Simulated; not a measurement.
**Nudged elastic band run: CH5MgNO**

input.yaml

```yaml
crystal:
  periodic: [false, false, false]
  atoms:
    - { symbol: "N", position_ang: [-0.716816, 1.965381, -1.148124] }
    - { symbol: Mg, position_ang: [-0.011886, 0.370939, -0.430991] }
    - { symbol: C, position_ang: [0.813249, -1.398452, 0.280476] }
    - { symbol: O, position_ang: [-0.149949, -0.771953, 1.22476] }
    - { symbol: H, position_ang: [-0.498102, 2.364194, -2.048797] }
    - { symbol: H, position_ang: [-1.382996, 2.583096, -0.709359] }
    - { symbol: H, position_ang: [0.457577, -2.398824, 0.018535] }
    - { symbol: H, position_ang: [1.789396, -1.479616, 0.766703] }
    - { symbol: H, position_ang: [-0.300484, -1.234754, 2.046797] }
basis:
  gaussian: { orbitals: def2-SVP }
hamiltonian:
  xc: { name: BHLYP }
  dispersion: d4
neb:
  order_check: false
  images: 5
  f_tol: 0.05
  max_iterations: 60
  final_atoms:
    - { symbol: "N", position_ang: [-0.71659132, 1.96558977, -1.14794096] }
    - { symbol: Mg, position_ang: [-0.01315471, 0.36995523, -0.4313357] }
    - { symbol: C, position_ang: [0.81333518, -1.39806574, 0.28079954] }
    - { symbol: O, position_ang: [-0.15323958, -0.77411734, 1.22282634] }
    - { symbol: H, position_ang: [-1.38806599, 2.57975269, -0.71227803] }
    - { symbol: H, position_ang: [-0.49144894, 2.36856572, -2.04515864] }
    - { symbol: H, position_ang: [0.46142648, -2.39952913, 0.01764396] }
    - { symbol: H, position_ang: [1.78877971, -1.47729951, 0.76887108] }
    - { symbol: H, position_ang: [-0.30105183, -1.23484069, 2.04657241] }
  initial_path:
    images:
      - { positions_ang: [[-0.716816, 1.965381, -1.148124], [-0.011886, 0.370939, -0.430991], [0.813249, -1.398452, 0.280476], [-0.149949, -0.771953, 1.22476], [-0.498102, 2.364194, -2.048797], [-1.382996, 2.583096, -0.709359], [0.457577, -2.398824, 0.018535], [1.789396, -1.479616, 0.766703], [-0.300484, -1.234754, 2.046797]] }
      - { positions_ang: [[-0.70670676, 1.81312322, -0.99406043], [0.0688862, 0.22629781, -0.73650638], [0.79986896, -1.32256748, 0.30875773], [-0.1416708, -0.68192618, 1.23115908], [-0.8068787, 2.21455893, -1.78439776], [-0.9578002, 2.48781731, -0.6085179], [0.4978397, -2.34955243, 0.13612603], [1.78447436, -1.31468256, 0.76377004], [-0.53802376, -1.07305761, 1.68366959]] }
      - { positions_ang: [[-0.69659752, 1.66086543, -0.83999686], [0.14965841, 0.08165662, -1.04202176], [0.78648891, -1.24668296, 0.33703945], [-0.1333926, -0.59189937, 1.23755817], [-1.1156554, 2.06492387, -1.51999852], [-0.5326044, 2.39253861, -0.5076768], [0.53810239, -2.30028087, 0.25371705], [1.77955272, -1.14974912, 0.76083708], [-0.77556352, -0.91136123, 1.32054218]] }
      - { positions_ang: [[-0.68648828, 1.50860765, -0.68593329], [0.23043061, -0.06298456, -1.34753713], [0.77310887, -1.17079844, 0.36532118], [-0.1251144, -0.50187255, 1.24395725], [-1.4244321, 1.9152888, -1.25559927], [-0.1074086, 2.29725992, -0.4068357], [0.57836509, -2.2510093, 0.37130808], [1.77463108, -0.98481568, 0.75790412], [-1.01310328, -0.74966484, 0.95741477]] }
      - { positions_ang: [[-0.69652262, 1.66093502, -0.83993585], [0.14923551, 0.0813287, -1.04213666], [0.78651764, -1.24655421, 0.3371473], [-0.13448946, -0.59262081, 1.23691361], [-1.41231006, 2.13677676, -1.07449219], [-0.23542205, 2.32102852, -0.95294335], [0.53938556, -2.30051591, 0.25342004], [1.77934729, -1.14897696, 0.76155978], [-0.77575279, -0.91139012, 1.32046731]] }
      - { positions_ang: [[-0.70655697, 1.8132624, -0.99393841], [0.0680404, 0.22564197, -0.73673618], [0.79992641, -1.32230998, 0.30897342], [-0.14386452, -0.68336908, 1.22986998], [-1.40018803, 2.35826473, -0.89338511], [-0.36343549, 2.34479712, -1.49905099], [0.50040602, -2.35002252, 0.135532], [1.7840635, -1.31313824, 0.76521543], [-0.53840231, -1.07311541, 1.68351986]] }
      - { positions_ang: [[-0.71659132, 1.96558977, -1.14794096], [-0.01315471, 0.36995523, -0.4313357], [0.81333518, -1.39806574, 0.28079954], [-0.15323958, -0.77411734, 1.22282634], [-1.38806599, 2.57975269, -0.71227803], [-0.49144894, 2.36856572, -2.04515864], [0.46142648, -2.39952913, 0.01764396], [1.78877971, -1.47729951, 0.76887108], [-0.30105183, -1.23484069, 2.04657241]] }
```

Command:

```bash
$ dft run input.yaml --threads 1 --pin off --max-ram 2048MiB --backend cpu --events-out ev --progress --plain --runs-dir out
```

Output, in part (warnings, iteration lines):

```
NEB end point (image 0): max|allowed force component| = 9.754e-3 eV/Å (the criterion of neb.relax_end_points is 1.000e-2)
NEB end point (image 6): max|allowed force component| = 2.358e-3 eV/Å (the criterion of neb.relax_end_points is 1.000e-2)
NEB iter   1: max|band force component| = 2.824e1 eV/Å  barrier→ = 5.9945 eV  barrier← = 5.9946 eV  Δτ_max = 0.2000 Å  (191 SCF iters)
NEB iter   2: max|band force component| = 2.144e0 eV/Å  barrier→ = 0.9834 eV  barrier← = 0.9834 eV  Δτ_max = 0.2000 Å  (154 SCF iters)
NEB iter   3: max|band force component| = 9.245e-1 eV/Å  barrier→ = 0.6241 eV  barrier← = 0.6241 eV  Δτ_max = 0.2000 Å  (155 SCF iters)
NEB iter   4: max|band force component| = 4.362e-1 eV/Å  barrier→ = 0.4952 eV  barrier← = 0.4952 eV  CI = image 3  Δτ_max = 0.2000 Å  (155 SCF iters)
NEB iter   5: max|band force component| = 4.170e-1 eV/Å  barrier→ = 0.4065 eV  barrier← = 0.4065 eV  CI = image 3  Δτ_max = 0.2000 Å  (153 SCF iters)
NEB iter   6: max|band force component| = 6.844e-1 eV/Å  barrier→ = 0.3374 eV  barrier← = 0.3374 eV  CI = image 3  Δτ_max = 0.0995 Å  (150 SCF iters)
NEB iter   7: max|band force component| = 5.926e-1 eV/Å  barrier→ = 0.3088 eV  barrier← = 0.3088 eV  CI = image 3  Δτ_max = 0.0998 Å  (156 SCF iters)
NEB iter   8: max|band force component| = 5.018e-1 eV/Å  barrier→ = 0.2883 eV  barrier← = 0.2883 eV  CI = image 3  Δτ_max = 0.1005 Å  (158 SCF iters)
NEB iter   9: max|band force component| = 4.809e-1 eV/Å  barrier→ = 0.2685 eV  barrier← = 0.2685 eV  CI = image 3  Δτ_max = 0.1974 Å  (157 SCF iters)
NEB iter  10: max|band force component| = 3.420e-1 eV/Å  barrier→ = 0.2553 eV  barrier← = 0.2553 eV  CI = image 3  Δτ_max = 0.1963 Å  (152 SCF iters)
NEB iter  11: max|band force component| = 4.484e-1 eV/Å  barrier→ = 0.2717 eV  barrier← = 0.2718 eV  CI = image 3  Δτ_max = 0.1969 Å  (155 SCF iters)
NEB iter  12: max|band force component| = 6.373e-1 eV/Å  barrier→ = 0.2988 eV  barrier← = 0.2988 eV  CI = image 3  Δτ_max = 0.1975 Å  (153 SCF iters)
NEB iter  13: max|band force component| = 7.091e-1 eV/Å  barrier→ = 0.3399 eV  barrier← = 0.3399 eV  CI = image 3  Δτ_max = 0.1971 Å  (154 SCF iters)
NEB iter  14: max|band force component| = 6.431e-1 eV/Å  barrier→ = 0.3565 eV  barrier← = 0.3565 eV  CI = image 3  Δτ_max = 0.1126 Å  (154 SCF iters)
NEB iter  15: max|band force component| = 8.353e-1 eV/Å  barrier→ = 0.3629 eV  barrier← = 0.3629 eV  CI = image 3  Δτ_max = 0.0551 Å  (158 SCF iters)
NEB iter  16: max|band force component| = 8.926e-1 eV/Å  barrier→ = 0.3769 eV  barrier← = 0.3769 eV  CI = image 3  Δτ_max = 0.0903 Å  (162 SCF iters)
NEB iter  17: max|band force component| = 9.083e-1 eV/Å  barrier→ = 0.3887 eV  barrier← = 0.3888 eV  CI = image 3  Δτ_max = 0.0571 Å  (159 SCF iters)
NEB iter  18: max|band force component| = 9.034e-1 eV/Å  barrier→ = 0.4010 eV  barrier← = 0.4010 eV  CI = image 3  Δτ_max = 0.0359 Å  (152 SCF iters)
NEB iter  19: max|band force component| = 8.930e-1 eV/Å  barrier→ = 0.4109 eV  barrier← = 0.4109 eV  CI = image 3  Δτ_max = 0.0255 Å  (155 SCF iters)
NEB iter  20: max|band force component| = 9.144e-1 eV/Å  barrier→ = 0.4199 eV  barrier← = 0.4199 eV  CI = image 3  Δτ_max = 0.0291 Å  (155 SCF iters)
NEB iter  21: max|band force component| = 9.222e-1 eV/Å  barrier→ = 0.4295 eV  barrier← = 0.4295 eV  CI = image 3  Δτ_max = 0.0298 Å  (155 SCF iters)
NEB iter  22: max|band force component| = 9.610e-1 eV/Å  barrier→ = 0.4378 eV  barrier← = 0.4378 eV  CI = image 3  Δτ_max = 0.0248 Å  (137 SCF iters)
NEB iter  23: max|band force component| = 9.911e-1 eV/Å  barrier→ = 0.4469 eV  barrier← = 0.4469 eV  CI = image 3  Δτ_max = 0.0380 Å  (137 SCF iters)
NEB iter  24: max|band force component| = 1.018e0 eV/Å  barrier→ = 0.4552 eV  barrier← = 0.4552 eV  CI = image 3  Δτ_max = 0.0317 Å  (136 SCF iters)
NEB iter  25: max|band force component| = 1.025e0 eV/Å  barrier→ = 0.4631 eV  barrier← = 0.4631 eV  CI = image 3  Δτ_max = 0.0406 Å  (135 SCF iters)
NEB iter  26: max|band force component| = 1.062e0 eV/Å  barrier→ = 0.4692 eV  barrier← = 0.4692 eV  CI = image 3  Δτ_max = 0.0587 Å  (145 SCF iters)
NEB iter  27: max|band force component| = 1.049e0 eV/Å  barrier→ = 0.4720 eV  barrier← = 0.4720 eV  CI = image 3  Δτ_max = 0.0777 Å  (152 SCF iters)
NEB iter  28: max|band force component| = 1.036e0 eV/Å  barrier→ = 0.4682 eV  barrier← = 0.4682 eV  CI = image 3  Δτ_max = 0.1966 Å  (143 SCF iters)
NEB iter  29: max|band force component| = 4.545e-1 eV/Å  barrier→ = 0.3978 eV  barrier← = 0.3979 eV  CI = image 3  Δτ_max = 0.1966 Å  (153 SCF iters)
NEB iter  30: max|band force component| = 4.677e-1 eV/Å  barrier→ = 0.3903 eV  barrier← = 0.3903 eV  CI = image 3  Δτ_max = 0.1971 Å  (153 SCF iters)
NEB iter  31: max|band force component| = 3.024e-1 eV/Å  barrier→ = 0.3366 eV  barrier← = 0.3366 eV  CI = image 3  Δτ_max = 0.1989 Å  (147 SCF iters)
NEB iter  32: max|band force component| = 3.978e-1 eV/Å  barrier→ = 0.3141 eV  barrier← = 0.3141 eV  CI = image 3  Δτ_max = 0.1972 Å  (155 SCF iters)
NEB iter  33: max|band force component| = 4.090e-1 eV/Å  barrier→ = 0.2927 eV  barrier← = 0.2927 eV  CI = image 3  Δτ_max = 0.1975 Å  (153 SCF iters)
NEB iter  34: max|band force component| = 7.471e-1 eV/Å  barrier→ = 0.3222 eV  barrier← = 0.3223 eV  CI = image 3  Δτ_max = 0.1002 Å  (156 SCF iters)
NEB iter  35: max|band force component| = 5.272e-1 eV/Å  barrier→ = 0.3111 eV  barrier← = 0.3111 eV  CI = image 3  Δτ_max = 0.1538 Å  (156 SCF iters)
NEB iter  36: max|band force component| = 8.799e-1 eV/Å  barrier→ = 0.3458 eV  barrier← = 0.3458 eV  CI = image 3  Δτ_max = 0.1976 Å  (147 SCF iters)
NEB iter  37: max|band force component| = 6.367e-1 eV/Å  barrier→ = 0.3450 eV  barrier← = 0.3450 eV  CI = image 3  Δτ_max = 0.1322 Å  (154 SCF iters)
NEB iter  38: max|band force component| = 7.276e-1 eV/Å  barrier→ = 0.3576 eV  barrier← = 0.3577 eV  CI = image 3  Δτ_max = 0.0567 Å  (158 SCF iters)
NEB iter  39: max|band force component| = 8.559e-1 eV/Å  barrier→ = 0.3694 eV  barrier← = 0.3694 eV  CI = image 3  Δτ_max = 0.0338 Å  (162 SCF iters)
NEB iter  40: max|band force component| = 9.167e-1 eV/Å  barrier→ = 0.3815 eV  barrier← = 0.3815 eV  CI = image 3  Δτ_max = 0.0158 Å  (157 SCF iters)
NEB iter  41: max|band force component| = 9.101e-1 eV/Å  barrier→ = 0.3929 eV  barrier← = 0.3929 eV  CI = image 3  Δτ_max = 0.0225 Å  (137 SCF iters)
NEB iter  42: max|band force component| = 8.787e-1 eV/Å  barrier→ = 0.4020 eV  barrier← = 0.4020 eV  CI = image 3  Δτ_max = 0.0205 Å  (136 SCF iters)
NEB iter  43: max|band force component| = 8.603e-1 eV/Å  barrier→ = 0.4098 eV  barrier← = 0.4099 eV  CI = image 3  Δτ_max = 0.0191 Å  (138 SCF iters)
NEB iter  44: max|band force component| = 8.449e-1 eV/Å  barrier→ = 0.4175 eV  barrier← = 0.4175 eV  CI = image 3  Δτ_max = 0.0381 Å  (123 SCF iters)
NEB iter  45: max|band force component| = 9.544e-1 eV/Å  barrier→ = 0.4273 eV  barrier← = 0.4273 eV  CI = image 3  Δτ_max = 0.0454 Å  (145 SCF iters)
NEB iter  46: max|band force component| = 1.005e0 eV/Å  barrier→ = 0.4395 eV  barrier← = 0.4396 eV  CI = image 3  Δτ_max = 0.0483 Å  (154 SCF iters)
NEB iter  47: max|band force component| = 1.003e0 eV/Å  barrier→ = 0.4488 eV  barrier← = 0.4488 eV  CI = image 3  Δτ_max = 0.0429 Å  (155 SCF iters)
NEB iter  48: max|band force component| = 9.805e-1 eV/Å  barrier→ = 0.4543 eV  barrier← = 0.4543 eV  CI = image 3  Δτ_max = 0.0384 Å  (129 SCF iters)
NEB iter  49: max|band force component| = 9.719e-1 eV/Å  barrier→ = 0.4568 eV  barrier← = 0.4568 eV  CI = image 3  Δτ_max = 0.0594 Å  (125 SCF iters)
NEB iter  50: max|band force component| = 9.159e-1 eV/Å  barrier→ = 0.4532 eV  barrier← = 0.4532 eV  CI = image 3  Δτ_max = 0.1967 Å  (144 SCF iters)
NEB iter  51: max|band force component| = 4.125e-1 eV/Å  barrier→ = 0.3715 eV  barrier← = 0.3715 eV  CI = image 3  Δτ_max = 0.1850 Å  (156 SCF iters)
NEB iter  52: max|band force component| = 5.111e-1 eV/Å  barrier→ = 0.3567 eV  barrier← = 0.3567 eV  CI = image 3  Δτ_max = 0.1982 Å  (156 SCF iters)
NEB iter  53: max|band force component| = 7.565e-1 eV/Å  barrier→ = 0.3588 eV  barrier← = 0.3589 eV  CI = image 3  Δτ_max = 0.1359 Å  (153 SCF iters)
NEB iter  54: max|band force component| = 7.890e-1 eV/Å  barrier→ = 0.3733 eV  barrier← = 0.3733 eV  CI = image 3  Δτ_max = 0.0720 Å  (156 SCF iters)
NEB iter  55: max|band force component| = 7.637e-1 eV/Å  barrier→ = 0.3765 eV  barrier← = 0.3765 eV  CI = image 3  Δτ_max = 0.0318 Å  (160 SCF iters)
NEB iter  56: max|band force component| = 7.980e-1 eV/Å  barrier→ = 0.3846 eV  barrier← = 0.3846 eV  CI = image 3  Δτ_max = 0.0544 Å  (153 SCF iters)
NEB iter  57: max|band force component| = 8.758e-1 eV/Å  barrier→ = 0.3938 eV  barrier← = 0.3938 eV  CI = image 3  Δτ_max = 0.0278 Å  (162 SCF iters)
NEB iter  58: max|band force component| = 8.925e-1 eV/Å  barrier→ = 0.4034 eV  barrier← = 0.4034 eV  CI = image 3  Δτ_max = 0.0195 Å  (147 SCF iters)
NEB iter  59: max|band force component| = 9.228e-1 eV/Å  barrier→ = 0.4133 eV  barrier← = 0.4133 eV  CI = image 3  Δτ_max = 0.0193 Å  (136 SCF iters)
NEB iter  60: max|band force component| = 9.420e-1 eV/Å  barrier→ = 0.4222 eV  barrier← = 0.4222 eV  CI = image 3  Δτ_max = 0.0238 Å  (137 SCF iters)
Error: NEB band did not converge after 60 iterations: max|band force component| = 9.42e-1 eV/Å (threshold 5.0e-2); raise `neb.max_iterations` in a new run, which can start from the last band evaluated (`neb.initial_path`, with `crystal.atoms` and `neb.final_atoms` set to its first and last images), …
```

The run ended unconverged. The band didn't meet its force threshold, so its energies are provisional: the largest band force was still 0.94 eV/Å, and over the last iterations the top moved between 0.40 and 0.42 eV.

Final band (atoms are numbered from 1 in the order of the input):

```
image  path coordinate (Å)  energy (kJ/mol)  dihedral H6–N1–Mg2–O4 (°)
    0                 0.00              0.0                          1
    1                 0.58              2.6                         26
    2                 1.17             13.4                         37
    3                 1.75             40.7                         45
    4                 3.30              0.0                         -2
    5                 4.85              6.1                         89
    6                 6.40              0.0                       -180
```

The run took 8.7 min on 1 thread of Intel(R) Xeon(R) 6975P-C (Granite Rapids) (shared host), peak memory 0.26 GiB.
